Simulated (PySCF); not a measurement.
**AtSe₃⁻: breathing scan**

Level of theory: PySCF, PBE, basis At def2-SVPD with ECP60, Se def2-SVPD (scalar-relativistic core potentials, no spin–orbit coupling, density fitting).

Rigid scan from the singlet minimum (At–Se 2.644 Å (×3); Se–At–Se 113.4° (×3)). Coordinate: all bonds to the central atom scaled together. Energies in kJ/mol from the minimum.

(1) Predict the curve at 0.88, 0.92, 0.96, 1.00, 1.04, 1.08, 1.14, 1.22, 1.35.

Answers

(1) 
| scale of all bonds to the centre | E (kJ/mol) | dipole size (D, about the centre of mass) |
| --- | --- | --- |
| 0.88 | 211.1 | 2.45 |
| 0.92 | 79.0 | 2.47 |
| 0.96 | 16.6 | 2.47 |
| 1.00 | 0.0 | 2.46 |
| 1.04 | 12.3 | 2.43 |
| 1.08 | 42.0 | 2.37 |
| 1.14 | 102.8 | 2.27 |
| 1.22 | 192.1 | 2.13 |
| 1.35 | 321.4 | 1.94 |

At long bonds a restricted determinant can lie too high, and another spin state can fall below this curve.

With an element this heavy the missing spin–orbit coupling can shift these numbers.

Other isomers or separated fragments may lie lower.

The PySCF run behind this (4 atoms in its input) needed 2.4 min (wall time) on 4 threads (processor not recorded).
